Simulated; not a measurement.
Ga(PMe3)H3 (C₃H₁₂GaP), 17 atoms. Hardware: 4 threads of Arm Neoverse V1 on a shared host.

Correlated methods freeze 17 core orbitals; core or outer-core shells of Ga are correlated, in sets that lack core-valence functions.

Task: How many basis functions does each of these runs have, and roughly what does it cost? MP2/def2-TZVP, charge 0 singlet, energy, from earlier orbitals; PBE-D4/def2-SVP, charge 0 singlet, relaxation, 5 steps; PBE-D4/def2-SVP, charge 0 singlet, energy, from earlier orbitals; r2SCAN-D4/def2-TZVP, charge 0 singlet, energy, from earlier orbitals; CCSD(T)/def2-SVP, charge 0 singlet, energy, from earlier orbitals; PBE-D4/def2-TZVP, charge 0 singlet, energy and forces, from earlier orbitals; r2SCANh-D4/def2-TZVP, charge 0 singlet, energy, from earlier orbitals; HF/STO-3G, charge 0 singlet, energy; PBE0-D4/def2-TZVP, charge 0 singlet, energy, from earlier orbitals; BHLYP-D4/def2-TZVP, charge 0 singlet, energy, from earlier orbitals; PBE0-D4/def2-SVP, charge 0 singlet, energy, from earlier orbitals; LC-ωPBE/def2-TZVP, charge 0 singlet, energy, from earlier orbitals.

Result: Other jobs shared the machine, so times can vary by a factor of up to 3. A dash marks memory too small to be measured apart from the calling script's.

| run | functions | fitting or Cholesky vectors | wall time | peak host memory (GiB) |
| --- | --- | --- | --- | --- |
| HF/STO-3G, charge 0 singlet, energy | 54 | 655 | 0.3 s | – |
| PBE-D4/def2-SVP, charge 0 singlet, energy, from earlier orbitals | 152 | 1732 | 2 s | – |
| PBE0-D4/def2-SVP, charge 0 singlet, energy, from earlier orbitals | 152 | 1771 | 2.8 s | – |
| PBE-D4/def2-TZVP, charge 0 singlet, energy and forces, from earlier orbitals | 250 | 1706 | 4 s | – |
| LC-ωPBE/def2-TZVP, charge 0 singlet, energy, from earlier orbitals | 250 | 1706 | 4.4 s | 0.61 |
| MP2/def2-TZVP, charge 0 singlet, energy, from earlier orbitals | 250 | 1734 | 4.9 s | 0.72 |
| PBE0-D4/def2-TZVP, charge 0 singlet, energy, from earlier orbitals | 250 | 1763 | 5.5 s | 0.87 |
| BHLYP-D4/def2-TZVP, charge 0 singlet, energy, from earlier orbitals | 250 | 1961 | 5.5 s | 0.92 |
| r2SCAN-D4/def2-TZVP, charge 0 singlet, energy, from earlier orbitals | 250 | 1706 | 7 s | – |
| r2SCANh-D4/def2-TZVP, charge 0 singlet, energy, from earlier orbitals | 250 | 1729 | 8 s | 0.9 |
| PBE-D4/def2-SVP, charge 0 singlet, relaxation, 5 steps | 152 | 1732 | 8.5 s | – |
| CCSD(T)/def2-SVP, charge 0 singlet, energy, from earlier orbitals | 152 | 1550 | 36 s | 1.3 |
